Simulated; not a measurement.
Total energies of ScMe3 (C3H9Sc) from the program at PBE0-D4/def2-TZVP, gas phase (1 Eh = 27.2114 eV = 2625.5 kJ/mol). The reference geometry is relaxed at PBE0-D4/def2-SVP.

```csv
state,geometry,energy (Eh)
charge 0 singlet,reference,-880.11149
charge 1 doublet,reference,-879.79651
free Sc atom (doublet),–,-760.41828
free C atom (triplet),–,-37.80537
free H atom (doublet),–,-0.50104
```

Task: Work out the vertical ionisation energy to the doublet.

Result: E(charge 1 doublet) − E(charge 0 singlet) = -879.79651 − (-880.11149) = 0.31498 Eh = 8.57 eV. For comparison, −ε of the highest occupied level is 6.72 eV at this level, 1.85 eV less.

Task: What is the binding energy per atom against free atoms?

Result: Atoms: 1 × (-760.41828) + 3 × (-37.80537) + 9 × (-0.50104) = -878.34375 Eh. Binding: -878.34375 − (-880.11149) = 1.76774 Eh = 48.10 eV, or 3.70 eV for each of 13 atoms (no zero-point energy, no counterpoise term).

Of two timed runs behind this (PBE0-D4/def2-TZVP single point; inputs of 13 atoms), the shorter needed 6.5 s of wall time and the longer 31 s, on 4 threads of Intel Xeon at 2.5 GHz. The hosts were shared, so the times are rough. The program was a development build.
